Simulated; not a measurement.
Pu11+, configuration [Hg] 5f1 6p2 (the NIST ground configuration). All-electron calculation, scalar-relativistic Kohn-Sham, r2SCAN, spin-polarised, spherical densities, finite nucleus; open shells are filled with parallel spins first (spin-orbit coupling, left out, can overturn this in heavy ions); meta-GGA in the generalised Kohn-Sham scheme; Fermi nuclear charge, rms radius 5.8948 fm. Program: a radial shooting solver on a logarithmic mesh with Libxc functionals.

Unscreened Slater integrals over Kohn-Sham orbitals (hartree). They are taken over the spin-up orbitals.

\begin{tabular}{lr}
integral & value \\ \hline
F0(5f,5f) & 0.86941 \\
F2(5f,5f) & 0.45160 \\
F4(5f,5f) & 0.30219 \\
F6(5f,5f) & 0.22464 \\
F0(5f,6p) & 0.70360 \\
F2(5f,6p) & 0.32061 \\
G2(5f,6p) & 0.17944 \\
G4(5f,6p) & 0.14249 \\
F0(5f,6s) & 0.76611 \\
G3(5f,6s) & 0.22480 \\
F0(5f,5d) & 0.96162 \\
F2(5f,5d) & 0.48397 \\
F4(5f,5d) & 0.32043 \\
G1(5f,5d) & 0.59039 \\
G3(5f,5d) & 0.36982 \\
G5(5f,5d) & 0.26597 \\
F0(6p,6p) & 0.62590 \\
F2(6p,6p) & 0.34598 \\
F0(6p,6s) & 0.66100 \\
G1(6p,6s) & 0.42703 \\
F0(6p,5d) & 0.74275 \\
F2(6p,5d) & 0.27943 \\
G1(6p,5d) & 0.083894 \\
G3(6p,5d) & 0.083358 \\
F0(6s,6s) & 0.70722 \\
F0(6s,5d) & 0.81841 \\
G2(6s,5d) & 0.14459 \\
F0(5d,5d) & 1.0982 \\
F2(5d,5d) & 0.58456 \\
F4(5d,5d) & 0.40013 \\
\end{tabular}

Derived for the open shells (J is the average intra-shell exchange parameter used in DFT+U). 5f: F4/F2 = 0.669, F6/F2 = 0.497, J = (286 F2 + 195 F4 + 250 F6)/6435 = 0.03796 hartree. 6p: J = F2/5 = 0.06920 hartree.

The calculation behind this took 0.3 s of wall time on one thread (processor not recorded).
